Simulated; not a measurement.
A set of 12 reactions (ligand exchange), with CCSD(T)/CBS values in kJ/mol:

```
                                                                            reaction      ΔE
      `O[SiH2][SiH2][SiH2]Cl` + `[SH][GeH3]` → `Cl[SiH2][S][GeH3]` + `O[SiH2][SiH3]`   -61.8
                 `[OH][Hf]([F])([Cl])[SeH]` + HCl → `[OH][Hf]([F])([Cl])[Cl]` + H₂Se   -57.8
                              `CC1=[C]([AlH2])N1` + `BN` → `B[NH][AlH2]` + `CC1=CN1`   -21.0
                           `C[N](C)[Y]([NH2])[F]` + H–F → `[NH2][Y]([F])[F]` + `CNC`  -132.5
                   `[OH][Hf]([F])([SH])[Cl]` + HCl → `[OH][Hf]([F])([Cl])[Cl]` + H₂S   -69.0
`F[CH]([SiH3])[GeH3]` + `O[Si](Cl)(Cl)Cl` → `[SiH3]O[Si](Cl)(Cl)Cl` + `F[CH2][GeH3]`  -118.0
              `C=C(F)[SiH2][AlH2]` + `N=C(N)O` → `N=C(O)[NH][AlH2]` + `C=C(F)[SiH3]`  -108.6
         `O[SiH](O)O[SiH](F)F` + `C=C[SiH2]S` → `C=C[SiH2]S[SiH](F)F` + `O[SiH](O)O`    69.5
                       `[CH3][GeH]([CH3])[Cl]` + NH₃ → `[CH3][GeH]([NH2])[Cl]` + CH₄   -27.5
                     `C#CC(=C)[SiH3]` + `CN[SiH2]F` → `CN([SiH3])[SiH2]F` + `C#CC=C`   -49.7
                       `O[SiH2][SiH2][SiH2]Cl` + H–F → `O[SiH2][SiH2]F` + `[SiH3]Cl`  -110.3
                    `C[SiH](S)[SiH2][AlH2]` + CH₃SH → `CS[SiH](C)S` + `[AlH2][SiH3]`   -15.1
```

Program: an electronic-structure code. Geometries: PBE0-D4/def2-TZVP. ΔE: electronic, gas phase. CBS: MP2 limit from def2 TZ/QZ plus the TZ coupled-cluster correction, frozen cores. This one scheme is used for every species. Functionals use def2-TZVPP. def2 core potentials past Kr. For Ge, Hf, Se, Y outer-core shells are correlated without core-valence functions, which leaves a few kJ/mol of doubt a bond. Scalar relativity is left out up to krypton. One conformer a species, not always the lowest. Close contacts that the SMILES don't draw, and that count in the energies: Al···S 2.52 Å in `C[SiH](S)[SiH2][AlH2]`.

(1) Give the mean, mean absolute and largest difference (level minus CCSD(T)/CBS, kJ/mol) for: ωB97X-V, ωB97M-V, B2PLYP, r2SCAN, PBE0, MP2/def2-TZVPP, SCS-MP2/def2-TZVPP, CCSD/def2-TZVPP, CCSD(T)/def2-TZVPP, HF/def2-QZVPP, MP2/def2-QZVPP, SCS-MP2/def2-QZVPP, HF/CBS(def2), CCSD/CBS(def2). (Estimate.)

The largest T1 diagnostic in the set is 0.015, for `[OH][Hf]([F])([SH])[Cl]` (customary mark 0.02).

CCSD(T)/CBS is a level of theory with its own doubt, and the functionals carry their triple-zeta basis error, so these figures describe this set and don't rank the functionals.

Answers

(1) The program gave:
```tsv
level	mean	mean absolute	largest
ωB97X-V	-2.3	4.1	-14.9
ωB97M-V	-2.5	3.5	-10.7
B2PLYP	-3.0	5.4	-13.9
r2SCAN	1.0	5.3	11.8
PBE0	4.6	7.8	16.6
MP2/def2-TZVPP	-1.3	3.9	10.6
SCS-MP2/def2-TZVPP	-3.9	5.3	-15.1
CCSD/def2-TZVPP	-0.9	3.2	8.4
CCSD(T)/def2-TZVPP	1.1	1.9	7.0
HF/def2-QZVPP	-13.6	18.6	-44.5
MP2/def2-QZVPP	-2.2	3.7	-9.1
SCS-MP2/def2-QZVPP	-4.8	5.5	-15.2
HF/CBS(def2)	-13.7	18.8	-44.9
CCSD/CBS(def2)	-2.0	2.9	-6.2
```

Wall-clock times of runs on species here (2 to 14 atoms): PBE0-D4/def2-TZVPP single point (44 runs), 0.15 to 11 s each on 2 to 4 threads, plus one NVIDIA H100 GPU for 4 of the runs; wB97M-V/def2-TZVPP single point (44 runs), 0.55 to 26 s each on 2 to 4 threads, plus one NVIDIA H100 GPU for 4 of the runs; MP2/def2-QZVPP single point (31 runs), 3.2 to 48 s each on 2 to 4 threads, plus one NVIDIA H100 GPU for 4 of the runs; PBE0-D4/def2-TZVP vibrational analysis (32 runs), 1.2 s to 4.6 min each on 2 to 4 threads, plus one NVIDIA H100 GPU for one of the runs. They ran on various AMD EPYC, Arm Neoverse and Intel Xeon processors (where recorded). Some hosts and some GPUs were shared with other jobs. The program was a development build.
